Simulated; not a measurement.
The iridium ion Ir3+, 74 electrons, occupied as [Xe] 4f14 5d6 (the NIST ground configuration).

All-electron calculation, Dirac Kohn-Sham, BLYP, spin-unpolarised, spherical densities, point nucleus; open shells are shared between the two j in proportion to 2j + 1. Program: a radial shooting solver on a logarithmic mesh with Libxc functionals.

Energy parts (hartree):
total: -17856.9083
kinetic: 20357.6435
electron-nucleus: -44738.1749
Hartree: 6872.5972
exchange-correlation: -348.9741

Orbitals (lengths in bohr, moments of r in powers of bohr; <r^-3> diverges for s and p1/2):
orbital,occ.,eigenvalue (hartree),<r^-3>,<r>,<r^4>,<1/r>,small-component weight
1s1/2,2,-2795.175,-,0.01743,4.806e-07,92.27,8.51e-02
2s1/2,2,-489.5618,-,0.07294,0.00007077,22.58,1.94e-02
2p1/2,2,-468.9759,-,0.06016,0.00004231,22.53,1.95e-02
2p3/2,4,-409.1367,18750,0.06848,0.00006392,18.59,1.74e-02
3s1/2,2,-115.3786,-,0.1899,0.002590,8.287,6.44e-03
3p1/2,2,-106.1665,-,0.1801,0.002270,8.199,6.39e-03
3p3/2,4,-93.06458,4313,0.1954,0.003079,7.175,5.79e-03
3d3/2,4,-77.70026,750.4,0.1705,0.002061,7.072,5.68e-03
3d5/2,6,-74.86924,628.8,0.1751,0.002260,6.835,5.52e-03
4s1/2,2,-25.51963,-,0.4232,0.05933,3.497,2.16e-03
4p1/2,2,-21.63507,-,0.4266,0.06396,3.386,2.07e-03
4p3/2,4,-18.53467,1022,0.4604,0.08640,3.030,1.84e-03
4d3/2,4,-12.17242,158.1,0.4719,0.1063,2.822,1.64e-03
4d5/2,6,-11.59708,129.5,0.4832,0.1167,2.739,1.58e-03
5s1/2,2,-4.74846,-,0.9758,1.660,1.397,5.23e-04
5p1/2,2,-3.52348,-,1.059,2.408,1.271,4.44e-04
4f5/2,6,-3.50440,25.75,0.5310,0.2545,2.334,1.20e-03
4f7/2,8,-3.38965,24.50,0.5387,0.2706,2.301,1.17e-03
5p3/2,4,-3.01620,164.6,1.154,3.412,1.145,3.79e-04
5d3/2,2.4,-1.38270,14.99,1.526,12.25,0.8517,2.16e-04
5d5/2,3.6,-1.32956,12.01,1.572,13.79,0.8242,2.04e-04

The highest occupied level is 5d5/2 at -36.179 eV. The density falls to 0.001 e/bohr^3 at r = 3.39 bohr.

The run behind this needed 0.19 s (wall time) on one thread (processor not recorded).
